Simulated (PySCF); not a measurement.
**Unknown compound**

Molecular formula: C₅H₈O₂. Simulated spectra:

1H NMR (300 MHz, computed): δ 3.87 (s, 3H), 1.62 (m, 1H), 0.96 (m, 2H), 0.79 (m, 2H).

13C{1H} NMR (computed): δ 182.9 (C), 54.1 (CH3), 15.5 (CH), 11.1 (CH2, 2C).

Theory: PBE0/pcSseg-1 with gauge-including orbitals, GFN2-xTB structure, in PySCF (averaged over atoms made equivalent by symmetry, fast rotation or ring inversion, one conformer, non-relativistic Hamiltonian, isolated molecule).

Scale: 1H, 13C vs TMS (reference shieldings calculated alike).

What is the structure?

Results:


- Rings plus π bonds: 2 (1 ring in the answer).
- 4 carbon signals for 5 carbons: some carbons are equivalent by symmetry or fast rotation.
- Carbon types of the structure: 1 × C, 1 × CH, 2 × CH2, 1 × CH3, which accounts for all hydrogens.
- δC 182.9: ester carbonyl carbon; lone-pair donation from the attached heteroatom keeps it upfield of a ketone carbonyl.
- δC 54.1: methyl carbon bonded to O; pulled downfield by the heteroatom.
- δC 15.5, 11.1: three-membered-ring carbon; carbons of three-membered rings are unusually shielded.
- δH 3.87: hydrogen on a methyl carbon bonded to O; its carbon carries O, hence the downfield position.
- δH 1.62, 0.96, 0.79: hydrogen on a three-membered-ring carbon.

Structure: SMILES O=C(OC)C1CC1.

The shifts were computed for this structure.

Shifts are as computed. Against solution values, carbons near 30 ppm lie about +3 ppm off and those near 130 ppm about +5 ppm. Of 1211 compounds with measured shifts, 218 miss one by over three times the rms of a fit or turn the order of signals round; such compounds aren't used in these exercises. Multiplicities follow the n + 1 count of equivalent neighbours, as no J values were calculated; m marks all less simple cases, F and P coupling included.

Run time: the PBE0/pcSseg-1 NMR shielding run behind this (15 atoms in its input) took 14 s (wall time) on one thread (processor not recorded).
